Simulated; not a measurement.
## Molecular dynamics of C2H7AlFO

Input:

```yaml
crystal:
  periodic: [false, false, false]
  atoms:
    - { symbol: Al, position_ang: [-0.075299, 0.117015, -0.06385] }
    - { symbol: H, position_ang: [-0.270364, 0.95137, 1.63754] }
    - { symbol: C, position_ang: [1.703775, 0.053424, -0.870072] }
    - { symbol: H, position_ang: [1.904057, -1.014672, -1.077613] }
    - { symbol: H, position_ang: [1.64304, 0.535981, -1.861638] }
    - { symbol: C, position_ang: [2.824182, 0.6665, -0.033091] }
    - { symbol: H, position_ang: [3.81111, 0.554864, -0.511761] }
    - { symbol: H, position_ang: [2.667337, 1.744747, 0.13321] }
    - { symbol: H, position_ang: [2.892913, 0.199562, 0.962698] }
    - { symbol: O, position_ang: [-1.355596, -0.809544, -0.703495] }
    - { symbol: H, position_ang: [-2.267701, -0.817811, -0.412033] }
    - { symbol: F, position_ang: [0.050944, -0.079737, 1.860505] }
magnetization:
  spin_polarized: true
  initial_magnetization: 1
basis:
  gaussian: { orbitals: def2-SVP }
hamiltonian:
  xc: pbe0
  dispersion: d4
md:
  timestep: 0.5
  n_steps: 200
  ensemble: nve
  temperature: 300.0
  initial_velocities: maxwell_boltzmann
  seed: 10689
```

Command:

```bash
$ dft run input.yaml --threads 4 --pin off --max-ram 5120MiB --backend cpu --events-out ev --progress --plain --runs-dir out
```

It starts at the highest image of a converged band, a first-order saddle point between two minima.

Output, in part (step lines, the closing report, with atoms numbered from 0):

```
md step     0: t =     0.00 fs  T =   300.0 K  F+E_penalty+E_count = -13531.54718629 eV  E_kin = 0.387780 eV  conserved = -13531.15940629 eV  (29 SCF iters)
md step     1: t =     0.50 fs  T =   293.4 K  F+E_penalty+E_count = -13531.53851153 eV  E_kin = 0.379284 eV  conserved = -13531.15922754 eV  (33 SCF iters)
md step     2: t =     1.00 fs  T =   275.9 K  F+E_penalty+E_count = -13531.51538512 eV  E_kin = 0.356672 eV  conserved = -13531.15871333 eV  (33 SCF iters)
md step     3: t =     1.50 fs  T =   253.6 K  F+E_penalty+E_count = -13531.48583313 eV  E_kin = 0.327749 eV  conserved = -13531.15808367 eV  (33 SCF iters)
md step     4: t =     2.00 fs  T =   233.6 K  F+E_penalty+E_count = -13531.45960239 eV  E_kin = 0.301968 eV  conserved = -13531.15763406 eV  (33 SCF iters)
md step     5: t =     2.50 fs  T =   221.4 K  F+E_penalty+E_count = -13531.44367333 eV  E_kin = 0.286118 eV  conserved = -13531.15755522 eV  (33 SCF iters)
md step     6: t =     3.00 fs  T =   217.8 K  F+E_penalty+E_count = -13531.43937454 eV  E_kin = 0.281557 eV  conserved = -13531.15781762 eV  (32 SCF iters)
md step     7: t =     3.50 fs  T =   220.1 K  F+E_penalty+E_count = -13531.44276722 eV  E_kin = 0.284540 eV  conserved = -13531.15822683 eV  (32 SCF iters)
[... lines left out ...]
Total energy: -13531.39459139 eV, -497.2695793250 hartree
Atom 0 at    -0.348429     0.401458    -0.571096 Å, force     0.550885    -0.323390     0.431500 eV/Å
Atom 1 at     0.852514     0.749442     2.413211 Å, force    -0.130617    -0.347529    -0.140559 eV/Å
Atom 2 at     1.631924     0.156056    -0.795992 Å, force    -0.560471    -1.528785    -1.177066 eV/Å
Atom 3 at     1.690437    -0.938726    -1.099580 Å, force    -0.308872     0.826577     0.087338 eV/Å
Atom 4 at     1.871871     0.716994    -1.713783 Å, force     0.254950     0.115430    -0.022720 eV/Å
Atom 5 at     2.613081     0.375575     0.311405 Å, force    -0.062325     0.257973    -0.394132 eV/Å
Atom 6 at     3.629505     0.079727     0.053808 Å, force     0.393626    -0.135486    -0.168471 eV/Å
Atom 7 at     2.628949     1.433968     0.508787 Å, force     0.261947     0.908644     0.614560 eV/Å
Atom 8 at     2.304007    -0.170592     1.187168 Å, force     0.089383    -0.263269     0.577811 eV/Å
Atom 9 at    -1.201147    -1.097995    -0.622190 Å, force    -0.234751     0.239465     0.073536 eV/Å
Atom 10 at    -2.130043    -1.075451    -0.369655 Å, force     0.025965    -0.151529    -0.120787 eV/Å
Atom 11 at     0.462894    -0.049663     2.135872 Å, force    -0.279719     0.401900     0.238991 eV/Å
Dipole moment:     0.009948     0.424376     0.316839 e Å
```

The steps, from the saved trajectory:

| time (fs) | T (K) | potential energy less start (eV) | conserved less start (meV/atom) |
| --- | --- | --- | --- |
| 0 | 300 | 0.000 | 0.00 |
| 3 | 218 | 0.108 | 0.13 |
| 6 | 198 | 0.133 | 0.09 |
| 9 | 194 | 0.139 | 0.12 |
| 12 | 279 | 0.028 | 0.04 |
| 15 | 278 | 0.029 | 0.10 |
| 18 | 247 | 0.070 | 0.13 |
| 21 | 258 | 0.055 | 0.05 |
| 24 | 234 | 0.087 | 0.13 |
| 27 | 281 | 0.026 | 0.07 |
| 30 | 258 | 0.056 | 0.14 |
| 33 | 315 | -0.019 | 0.02 |
| 36 | 255 | 0.060 | 0.13 |
| 39 | 254 | 0.061 | 0.09 |
| 42 | 262 | 0.050 | 0.09 |
| 45 | 297 | 0.004 | 0.07 |
| 48 | 299 | 0.003 | 0.09 |
| 51 | 263 | 0.050 | 0.12 |
| 54 | 279 | 0.028 | 0.04 |
| 57 | 230 | 0.093 | 0.15 |
| 60 | 270 | 0.040 | 0.06 |
| 63 | 241 | 0.078 | 0.11 |
| 66 | 262 | 0.050 | 0.05 |
| 69 | 201 | 0.129 | 0.14 |
| 72 | 187 | 0.148 | 0.09 |
| 75 | 193 | 0.139 | 0.07 |
| 78 | 210 | 0.117 | 0.10 |
| 81 | 225 | 0.097 | 0.08 |
| 84 | 178 | 0.159 | 0.10 |
| 87 | 177 | 0.160 | 0.05 |
| 90 | 144 | 0.204 | 0.15 |
| 93 | 210 | 0.117 | 0.06 |
| 96 | 207 | 0.121 | 0.08 |
| 99 | 203 | 0.127 | 0.06 |

All steps were run. The conserved energy stayed within 0.17 meV per atom of its start (net change 0.071 meV per atom), so the integration is sound. A run of 0.1 ps of so small a system gives no equilibrium averages.

Between its relaxed ends the band would form H2–F12 and break Al1–H2, Al1–F12. These pairs go: H2–F12 1.10 → 0.93 Å, Al1–H2 1.90 → 3.24 Å, Al1–F12 1.94 → 2.86 Å. In the last frame they stand as after the step (other bonds may differ from the relaxed reactants and products). It ends as C2H6AlO + FH. Pairs count as bonded within 1.25 times the sum of covalent radii (0.12 Å more for H–H).

Last frame:

```xyz
12
Properties=species:S:1:pos:R:3
Al -0.348 0.402 -0.571
H 0.853 0.749 2.413
C 1.632 0.156 -0.796
H 1.690 -0.939 -1.100
H 1.872 0.717 -1.714
C 2.613 0.376 0.311
H 3.630 0.080 0.054
H 2.629 1.434 0.509
H 2.304 -0.171 1.187
O -1.201 -1.098 -0.622
H -2.130 -1.075 -0.370
F 0.463 -0.050 2.136
```

The run took 6 min on 4 threads of Arm Neoverse V2, with other jobs on the host, peak memory 0.32 GiB.
